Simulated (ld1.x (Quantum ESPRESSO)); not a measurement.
## Transferability test, TM potential for lanthanum

La (Z = 57), norm-conserving Troullier–Martins (Kleinman–Bylander form), made with ld1.x (Quantum ESPRESSO) 7.5 (LDA (PZ), fully relativistic). Core [Kr] 4d10, reference 4f0 5s2 5p6 5d1 6s1.5 6p0 (charge +0.5). Waves: 5s (bound): rc 1.50 bohr; 5d (bound): rc 3.90 bohr; 4f (bound, empty): rc 1.85 bohr; 5p (bound): rc 1.60 bohr. Local part: the p channel. Core correction: none.

Open shells are filled in proportion to 2j + 1 (rel_dist='average').

Occupied shells without a wave of their own: 6s. They enter only through the test configuration that unscreens the potential.

Energies are relative to the spin-unpolarised reference configuration 4f0 5s2 5p6 5d1 6s1.5 6p0; without spin polarisation the order of configurations can differ from experiment. Not all tests gave a result: 1 of 7 tests not solved or not reliable. Left out of the table: 4f0 5s2 5p6 5d0 6s2 6p1 (solver errors, printed error -30.5 eV). The p channel is local and has no spin–orbit splitting in the pseudo-atom.

```tsv
valence configuration	charge	ΔE all-electron (eV)	error AE − PS (meV)
4f0 5s2 5p6 5d1 6s2 6p0	0	-2.482	+77
4f0 5s2 5p6 5d1 6s1 6p0	+1	3.680	-103
4f0 5s2 5p6 5d1 6s0 6p0	+2	14.830	-417
4f0 5s2 5p5 5d1 6s2 6p0	+1	24.681	+240
4f0 5s2 5p6 5d2 6s0 6p0	+1	3.829	-259
4f0 5s2 5p6 5d2 6s1 6p0	0	-1.653	-59
```

The 6s level has no wave, so the channel is fitted at the deeper level alone: the likely source of the large errors.

A Bessel basis up to 400 Ry misses an occupied level by 0.37 Ry, so cutoffs and ghosts were not judged. The potential misses its own reference levels by up to 1.8 eV, so it is not fit for use.

Run time: the run behind this took 7.5 s of wall time on one thread (processor not recorded).
